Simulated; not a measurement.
Reaction (ligand exchange at a Zr–N bond): `C[N](C)[Zr]([F])([F])[NH]C(C)(C)C` + `C[SeH]` → `C[Se][Zr]([F])([F])[N](C)C` + `CC(C)(C)N`

Calculated with an electronic-structure code (gas phase, PBE0-D4/def2-TZVP geometries, no zero-point term in ΔE). CCSD(T)/CBS adds triple-zeta CCSD(T) − MP2 to the extrapolated MP2 energy (def2 sets, frozen cores). Functionals use def2-TZVPP. B3LYP here is the variant with VWN-RPA as its local correlation; programs differ in this. HSE06 is defined as in plane-wave codes. Elements past krypton have def2 core potentials. For Se, Zr outer-core shells are correlated without core-valence functions, which leaves a few kJ/mol of doubt a bond. Scalar relativity is left out up to krypton. Each species was taken in one conformer, which may not be the lowest.

`C[N](C)[Zr]([F])([F])[NH]C(C)(C)C`:

```xyz
27

C    -1.484   -2.194    0.423
N    -1.480   -1.124    1.385
C    -2.619   -1.161    2.274
Zr   -0.221    0.413    1.758
F     0.555    0.141    3.497
F    -1.268    2.037    1.713
N     1.250    0.335    0.367
C     1.265    0.791   -1.021
C    -0.153    1.207   -1.397
C     1.723   -0.348   -1.928
C     2.208    1.983   -1.174
H    -1.479   -3.178    0.914
H    -0.602   -2.135   -0.216
H    -2.376   -2.156   -0.220
H    -3.568   -1.070    1.727
H    -2.651   -2.090    2.860
H    -2.591   -0.331    2.994
H     2.168   -0.002    0.642
H    -0.503    2.038   -0.776
H    -0.849    0.369   -1.288
H    -0.198    1.537   -2.437
H     1.744   -0.034   -2.975
H     1.053   -1.205   -1.838
H     2.731   -0.676   -1.657
H     1.886    2.808   -0.535
H     3.226    1.707   -0.885
H     2.235    2.336   -2.208
```

`C[SeH]`:

Z-matrix (Å, degrees):
```
C
Se 1 1.949
H 1 1.088 2 110.6
H 1 1.087 2 110.6 3 -123.3
H 1 1.089 2 106.0 3 118.4
H 2 1.468 1 95.4 3 61.7
```

`C[Se][Zr]([F])([F])[N](C)C`:

Cartesian coordinates in Å:
```
C 1.305 -1.708 1.468
Se 2.549 -1.250 0.018
Zr 1.383 0.817 -1.022
F 1.580 0.723 -2.919
F 2.020 2.424 -0.206
N -0.531 0.595 -0.491
C -1.121 1.162 0.699
C -1.462 -0.167 -1.292
H 1.700 -2.600 1.951
H 0.318 -1.917 1.062
H 1.254 -0.899 2.194
H -1.954 1.832 0.450
H -0.384 1.743 1.261
H -1.509 0.378 1.363
H -0.973 -0.570 -2.184
H -2.304 0.453 -1.625
H -1.871 -1.014 -0.726
```

`CC(C)(C)N`:

Cartesian coordinates in Å:
```
C 0.667 -0.940 -0.977
C 0.024 0.106 -0.076
C 0.967 0.458 1.067
C -1.291 -0.435 0.487
N -0.167 1.317 -0.876
H 1.608 -0.563 -1.383
H 0.009 -1.186 -1.816
H 0.865 -1.862 -0.427
H 0.527 1.225 1.711
H 1.910 0.844 0.675
H 1.176 -0.418 1.686
H -1.772 0.310 1.128
H -1.135 -1.340 1.083
H -1.984 -0.682 -0.322
H -0.604 2.039 -0.313
H -0.800 1.128 -1.646
```

| level | ΔE (kcal/mol) | difference from CCSD(T)/CBS |
| --- | --- | --- |
| LDA (SPW92) | -5.9 | 1.0 |
| PBE-D4 | -7.5 | -0.6 |
| revPBE-D4 | -7.0 | -0.1 |
| BLYP-D4 | -6.0 | 0.9 |
| r2SCAN-D4 | -7.5 | -0.6 |
| PBE0-D4 | -7.9 | -1.0 |
| B3LYP-D4 | -6.5 | 0.4 |
| r2SCANh-D4 | -7.7 | -0.8 |
| HSE06-D4 | -8.0 | -1.1 |
| BHLYP-D4 | -7.1 | -0.2 |
| CAM-B3LYP-D4 | -5.4 | 1.5 |
| ωB97X-V | -5.9 | 1.0 |
| ωB97M-V | -6.1 | 0.8 |
| B2PLYP | -7.7 | -0.8 |
| PBE-QIDH | -8.2 | -1.3 |
| PBE | -8.6 | -1.7 |
| revPBE | -9.7 | -2.8 |
| BLYP | -8.2 | -1.3 |
| r2SCAN | -8.1 | -1.2 |
| PBE0 | -8.9 | -2.0 |
| B3LYP | -8.2 | -1.3 |
| r2SCANh | -8.2 | -1.3 |
| r2SCAN0 | -8.5 | -1.6 |
| HSE06 | -9.0 | -2.1 |
| LC-ωPBE | -6.7 | 0.2 |
| RPA@PBE/def2-TZVPP | -5.2 | 1.7 |
| HF/def2-SVP | -6.8 | 0.1 |
| MP2/def2-SVP | -3.8 | 3.1 |
| CCSD/def2-SVP | -2.8 | 4.1 |
| CCSD(T)/def2-SVP | -2.8 | 4.1 |
| MP2/def2-TZVPP | -6.8 | 0.1 |
| SCS-MP2/def2-TZVPP | -6.4 | 0.5 |
| CCSD/def2-TZVPP | -6.0 | 0.9 |
| CCSD(T)/def2-TZVPP | -6.0 | 0.9 |
| HF/def2-QZVPP | -9.3 | -2.4 |
| MP2/def2-QZVPP | -7.3 | -0.4 |
| SCS-MP2/def2-QZVPP | -6.8 | 0.1 |
| HF/CBS(def2) | -9.3 | -2.4 |
| MP2/CBS(def2) | -7.6 | -0.7 |
| CCSD/CBS(def2) | -6.8 | 0.1 |
| CCSD(T)/CBS | -6.9 | 0 |

Largest T1 diagnostic among the species: 0.015.

In def2-TZVPP, CCSD(T) changes the Hartree–Fock value by +3.3 kcal/mol (the triples alone add −0.0 kcal/mol) and MP2 changes it by +2.5 kcal/mol. Leaving LDA and LC-ωPBE aside and taking each functional with its dispersion term where it has one, the values spread over 2.8 kcal/mol, from PBE-QIDH to CAM-B3LYP-D4. LDA lies +2.7 kcal/mol from PBE without D4. At CCSD(T), def2-SVP lies +4.1 kcal/mol from the extrapolated value and def2-TZVPP +0.9 kcal/mol.

CCSD(T)/CBS has its own doubt, a few kJ/mol and more with outer-core shells, so smaller differences from it don't rank the levels.

Wall times of runs on species here (6 to 27 atoms): revPBE-D4/def2-TZVPP single point (4 runs), 1.3 to 3.2 s each on 2 to 11 threads, plus one NVIDIA H100 GPU for 2 of the runs; PBE-D4/def2-TZVPP single point (4 runs), 1.6 to 4.4 s each on 2 to 11 threads, plus one NVIDIA H100 GPU for 2 of the runs; B3LYP-D4/def2-TZVPP single point (4 runs), 2 to 11 s each on 2 to 11 threads, plus one NVIDIA H100 GPU for 2 of the runs; CCSD(T)/def2-SVP single point (4 runs), 1.3 to 10 s each on 2 to 11 threads, plus one NVIDIA H100 GPU for 2 of the runs; HSE06-D4/def2-TZVPP single point, 7 s on 4 threads; PBE0-D4/def2-TZVP vibrational analysis (2 runs), 43 s to 5.1 min each on 2 to 4 threads. The processor was AMD EPYC 7R13 (where recorded). Some hosts and some GPUs were shared, so the times are rough. The program was a development build.
